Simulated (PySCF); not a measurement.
**Unknown compound**

Molecular formula: C$_{8}$H$_{7}$ClO$_{2}$. Simulated spectra:

1H NMR (400 MHz, computed): δ 8.34 (s, 1H), 8.03 (d, 1H), 7.71 (m, 1H), 7.05 (d, 1H), 4.00 (s, 3H).

13C{1H} NMR (computed): δ 176.8 (C), 167.0 (C), 137.7 (C), 135.0 (CH), 131.1 (CH), 128.7 (CH), 119.8 (CH), 56.3 (CH3).

PySCF calculation with σ from GIAO-PBE0/pcSseg-1 and geometry from GFN2-xTB; in vacuum, fast rotation and ring inversion assumed for equivalent nuclei, non-relativistic, single conformer.

Referencing at the same level of theory: 1H, 13C vs TMS.

Choose the structure that fits.
A. COc1ccccc1C(=O)Cl
B. COc1cccc(C(=O)Cl)c1
C. O=C(Cl)c1cc(C2CC2)co1
D. O=C(O)C1=C(Cl)[C@@H]2C=C[C@H]1C2
E. O=C(Cl)c1ccc(C2CC2)o1
F. Cc1ccc(C(=O)O)c(Cl)c1

Answers

B. 

1. The formula gives 5 degrees of unsaturation (1 ring in the answer).
2. 8 carbon signals for 8 carbons: no two carbons are equivalent.
3. Carbon types of the structure: 3 × C, 4 × CH, 1 × CH3, which accounts for all hydrogens.
4. δC 176.8: carbonyl carbon.
5. δC 167.0: aromatic carbon bearing oxygen; σ withdrawal by the attached heteroatom moves it downfield of the ring CH carbons.
6. δC 137.7: substituted aromatic carbon.
7. δC 135.0, 131.1, 128.7, 119.8: aromatic CH.
8. δH 8.34, 8.03, 7.71, 7.05: hydrogen on an aromatic CH.

The others: O=C(Cl)c1ccc(C2CC2)o1 would give 7 carbon signals, not 8; COc1ccccc1C(=O)Cl has carbons computed at 169.8, 169.3, 144.8, 142.7, 124.5, 123.0, 113.9, 55.7; Cc1ccc(C(=O)O)c(Cl)c1 would give 4 signals for carbon-bound and other non-exchanging H, not 5; O=C(O)C1=C(Cl)[C@@H]2C=C[C@H]1C2 would give 6 signals for carbon-bound and other non-exchanging H, not 5; O=C(Cl)c1cc(C2CC2)co1 would give 7 carbon signals, not 8.

Carbons that carry Cl, above all several Cl atoms, come out too deshielded, partly because spin–orbit coupling is missing. Shifts are as computed. Against solution values, carbons near 30 ppm lie about +3 ppm off and those near 130 ppm about +5 ppm; carbons on Cl a further +6 ppm. Of 1211 compounds with measured shifts, 218 miss one by over three times the rms of a fit or turn the order of signals round; such compounds aren't used in these exercises. Multiplicities follow the n + 1 count of equivalent neighbours, as no J values were calculated; m marks all less simple cases, F and P coupling included.

Time and hardware: 6 timed runs behind this (PBE0/pcSseg-1 NMR shielding; inputs of 18 atoms) needed 49 s to 2.4 min of wall time each (median 59 s), on one thread of Arm Neoverse V1 or Arm Neoverse V2 (where recorded). Some hosts were shared, so the times are rough.
